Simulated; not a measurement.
Coupled-cluster diagnostics for cis-ZrF2(amdMe)2 (C8H18F2N4Zr).

Geometry of the singlet (PBE-D4/def2-SVP):

```xyz
33

Zr   -0.539   -0.915    1.133
F    -1.452   -0.498    2.802
F    -0.460   -2.854    1.259
N     0.614    1.033    1.203
C     0.442    2.447    1.412
C     1.812    0.438    1.132
C     3.114    1.198    1.141
N     1.707   -0.898    1.072
C     2.813   -1.802    0.882
H     0.823    2.790    2.404
H    -0.637    2.695    1.376
H     0.948    3.068    0.635
H     3.307    1.602    2.158
H     3.065    2.067    0.455
H     3.970    0.561    0.854
H     2.432   -2.841    0.916
H     3.592   -1.712    1.675
H     3.325   -1.669   -0.102
N    -2.325   -0.241   -0.005
C    -3.658    0.254    0.234
C    -1.768   -0.369   -1.225
C    -2.486   -0.071   -2.515
N    -0.514   -0.817   -1.151
C     0.314   -1.092   -2.295
H    -3.809    1.297   -0.133
H    -3.845    0.262    1.326
H    -4.448   -0.380   -0.233
H    -1.788    0.317   -3.281
H    -3.305    0.658   -2.370
H    -2.932   -1.004   -2.919
H     1.333   -1.357   -1.951
H     0.417   -0.218   -2.983
H    -0.059   -1.948   -2.906
```

In the def2 sets Zr takes a core potential; there is no spin–orbit coupling. Correlated methods freeze 14 core orbitals; core or outer-core shells of Zr are correlated, in sets that lack core-valence functions.

(1) Estimate the CCSD(T) correlation energy, the shares of MP2 and (T), T1 and the reference's ⟨S²⟩ for: charge 0, singlet, own geometry in def2-SVP; and the rough time on 2 threads of AMD EPYC 7R13 on a shared host and a share (18 GiB) of an NVIDIA H100 80GB HBM3.

Results:

(1) 
```tsv
state	basis	correlation (eV)	MP2 share (%)	(T) share (%)	T1	⟨S²⟩ (pure)	wall time
charge 0, singlet, own geometry	def2-SVP	-71.003	92.5	3.3	0.016	0.00 (0.00)	35 s
```
Customary marks for T1 are 0.02 (closed shells), 0.045 (open shells) and about 0.05 (3d metals). T1 stays under 0.02 throughout.
